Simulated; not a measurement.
Values are calculated unless marked as measured or tabulated.
Question: Excited configurations of Pa I: one electron is placed in a higher orbital outside [Rn] 5f2 7s2. The ground configuration is [Rn] 5f2 6d1 7s2. Level of theory: scalar-relativistic Kohn-Sham, LDA (Slater exchange, Perdew-Wang correlation), spin-polarised, spherical densities, finite nucleus; open shells are filled with parallel spins first (spin-orbit coupling, left out, can overturn this in heavy ions); Fermi nuclear charge, rms radius 5.6995 fm (a radial shooting solver on a logarithmic mesh with Libxc functionals). Excitation = E - E(ground); binding = E(ion) - E, where the ion is the core of charge +1; n* = 1/sqrt(2 binding) in atomic units, and the quantum defect is n - n*.

| outer orbital | excitation (eV) | binding (eV) | n* | quantum defect | eigenvalue (eV) | <r> (bohr) |
|---|---|---|---|---|---|---|
| 6f | 4.828 | 0.969 | 3.748 | 2.252 | -0.448 | 15.89 |
| 7p | 1.801 | 3.995 | 1.845 | 5.155 | -2.181 | 5.500 |
| 7f | 5.113 | 0.684 | 4.460 | 2.540 | -0.387 | 26.88 |

Estimate the row for 7d.

Answer: excitation (eV) 4.201; binding (eV) 1.595; n* 2.920; quantum defect 4.080; eigenvalue (eV) -0.788; <r> (bohr) 10.78. The Delta-SCF ionisation energy is 5.797 eV (NIST Atomic Spectra Database: 5.9 eV, semi-empirical). Self-interaction in the functional shifts the binding energies and quantum defects, so they are the method's values and not measured ones. Open shells are spherical and high-spin; term and fine-structure splittings are not resolved. Spin-orbit splitting is averaged out at the scalar-relativistic level.

Cost: 6 timed runs behind this took 0.35 to 0.45 s of wall time each (median 0.41 s), on one thread (processor not recorded).
